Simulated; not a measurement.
Results of a calculation; reference values are marked as such.
Ac5+, configuration [Hg] 6p4 (the NIST ground configuration). Code: a radial shooting solver on a logarithmic mesh with Libxc functionals. Model: Dirac Kohn-Sham, PBE, spin-unpolarised, spherical densities, point nucleus; open shells fill j = l - 1/2 first.

Normalised radial functions P(r) = r R(r) (large component), r in bohr:

r           6p1/2
0.001364   0.0121
0.001834   0.0162
0.002447   0.0217
0.003289   0.0297
0.004423   0.0408
0.005946   0.0562
0.007931   0.0762
0.01066    0.1021
0.01434    0.1318
0.01912    0.1586
0.02571    0.1716
0.03456    0.1499
0.0461     0.0760
0.06197   -0.0552
0.08332   -0.1936
0.112     -0.2315
0.1494    -0.0806
0.2009     0.2022
0.2701     0.3334
0.3602     0.0884
0.4843    -0.3597
0.6511    -0.4778
0.8685    -0.0286
1.168      0.6352
1.57       0.9247
2.111      0.6971
2.815      0.3100
3.785      0.0728
5.088      0.0076

6p1/2: eigenvalue -69.696 eV, 4 radial nodes at r = 0.0553, 0.163, 0.382, 0.879 bohr, <r> = 1.70 bohr, 90 % of the charge inside 2.42 bohr.

Timing: the calculation behind this took 0.24 s on one thread (processor not recorded).
